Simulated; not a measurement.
Reaction (formal exchange of groups at the Sn–O bond): `CC(C)[O][Sn][Cl]` + `C=CN(C)C` → `C[N](C)[Sn][Cl]` + `C=COC(C)C`

Calculated with an electronic-structure code (gas phase, PBE0-D4/def2-TZVP geometries, no zero-point term in ΔE). CCSD(T)/CBS is the MP2 limit (def2-TZVPP, def2-QZVPP) plus CCSD(T) − MP2 in def2-TZVPP, frozen cores. Functionals use def2-TZVPP. B3LYP here is the variant with VWN-RPA as its local correlation; programs differ in this. Elements past krypton have def2 core potentials. For Sn outer-core shells are correlated without core-valence functions, which leaves a few kJ/mol of doubt a bond. Each species was taken in one conformer, which may not be the lowest.

```csv
level,ΔE (kJ/mol)
PBE-D4,44.7
B3LYP-D4,48.7
PBE,43.1
PBE0,43.5
```

(1) What does CCSD(T)/CBS give? (Estimate.)

Largest T1 diagnostic among the species: 0.017.

Results:

(1) The program gave: +43.0 kJ/mol. The listed levels differ from it by 1.7, 5.7, 0.1, 0.5 kJ/mol.

In def2-TZVPP, CCSD(T) changes the Hartree–Fock value by −9.6 kJ/mol (the triples alone add −1.8 kJ/mol) and MP2 changes it by −6.4 kJ/mol.

CCSD(T)/CBS has its own doubt, a few kJ/mol and more with outer-core shells, so smaller differences from it don't rank the levels.

Wall times of runs on species here: PBE0-D4/def2-TZVP vibrational analysis (3 runs), 2.5 to 3.2 min each. They ran on 2 to 4 threads of various AMD EPYC and Arm Neoverse processors, plus one NVIDIA H100 GPU for one of the runs. Shared hosts and GPUs; development build.
